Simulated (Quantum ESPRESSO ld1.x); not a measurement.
The numbers below are computed, except where a source is named.
Kr V, 32 electrons, occupied as [Ar] 3d10 4s2 4p2. Code: ld1.x of Quantum ESPRESSO 7.5. Model: Dirac Kohn-Sham, LDA (Slater exchange, VWN5 correlation), spin-unpolarised, spherical densities, point nucleus; open shells are shared between the two j in proportion to 2j + 1; speed of light set to 171.295 atomic units (1.25 times the physical value, a model run).

Normalised radial functions P(r) = r R(r) (large component), r in bohr:

r           3p1/2    4p1/2
0.004519   0.0128   0.0046
0.005136   0.0160   0.0057
0.005837   0.0200   0.0072
0.006687   0.0253   0.0091
0.007601   0.0315   0.0113
0.008639   0.0394   0.0141
0.009897   0.0497   0.0179
0.01125    0.0619   0.0222
0.01278    0.0768   0.0276
0.01465    0.0963   0.0346
0.01665    0.1188   0.0427
0.01892    0.1459   0.0524
0.02168    0.1805   0.0648
0.02464    0.2193   0.0787
0.028      0.2645   0.0950
0.03208    0.3201   0.1148
0.03646    0.3792   0.1360
0.04144    0.4445   0.1592
0.04748    0.5188   0.1857
0.05396    0.5909   0.2112
0.06133    0.6613   0.2359
0.07026    0.7282   0.2590
0.07986    0.7767   0.2752
0.09076    0.8026   0.2828
0.1032     0.7970   0.2785
0.1182     0.7458   0.2569
0.1343     0.6467   0.2177
0.1527     0.4925   0.1581
0.1749     0.2677   0.0727
0.1988     0.0050  -0.0253
0.2259    -0.2937  -0.1342
0.2588    -0.6269  -0.2510
0.2942    -0.9270  -0.3490
0.3344    -1.1840  -0.4211
0.3831    -1.3798  -0.4543
0.4354    -1.4716  -0.4337
0.4948    -1.4665  -0.3575
0.5669    -1.3630  -0.2175
0.6443    -1.1931  -0.0395
0.7323    -0.9804   0.1676
0.839     -0.7403   0.3966
0.9536    -0.5285   0.5964
1.084     -0.3497   0.7580
1.242     -0.2057   0.8677
1.411     -0.1135   0.9010
1.604     -0.0564   0.8651
1.823     -0.0249   0.7695
2.089     -0.0091   0.6233
2.374     -0.0030   0.4688
2.698     -0.0008   0.3218
3.091     -0.0002   0.1932
3.513     0.0000   0.1065
3.993     0.0000   0.0519
4.574     0.0000   0.0207
5.199     0.0000   0.0074

3p1/2: eigenvalue -254.03 eV, 1 radial node at r = 0.199 bohr, <r> = 0.537 bohr, 90 % of the charge inside 0.820 bohr. 4p1/2: eigenvalue -57.111 eV, 2 radial nodes at r = 0.193, 0.661 bohr, <r> = 1.59 bohr, 90 % of the charge inside 2.33 bohr.

The calculation behind this needed 1.2 s of wall time on one thread (processor not recorded).
